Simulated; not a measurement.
Relaxation path of PtCl2 (multiplicity 5). Calculation: B3LYP (VWN5)/def2-TZVP with def2 ECPs, unrestricted.

```xyz
3

Pt    -0.0317    -0.0125    -0.3810
Cl     2.3030     0.0421     0.2264
Cl    -2.2714    -0.0296     0.1547
```
Charge 0, spin multiplicity 5.

Energy above the end point at the optimiser's evaluations (trial steps that it rejected included):

```
evaluation | kcal/mol
        1 | ############################## 17.52
        2 | ################### 11.25
        3 | ########## 5.82
        4 | ### 1.62
        5 | # 0.53
        6 |  0.10
        7 |  0.00
        8 |  0.00
```

Distances along the way (Å):

```tsv
evaluation	Pt1–Cl2	Pt1–Cl3
1	2.41	2.30
2	2.44	2.39
3	2.42	2.41
5	2.35	2.35
6	2.30	2.30
8	2.32	2.32
```

Outcome: the intended bonds are there, in a shape that is bent, 102°; minimum (C2v). Spin–orbit coupling is left out, which matters for heavy atoms. At this level the state lies 84.8 kcal/mol above the end found at multiplicity 3. <S²> = 6.01.
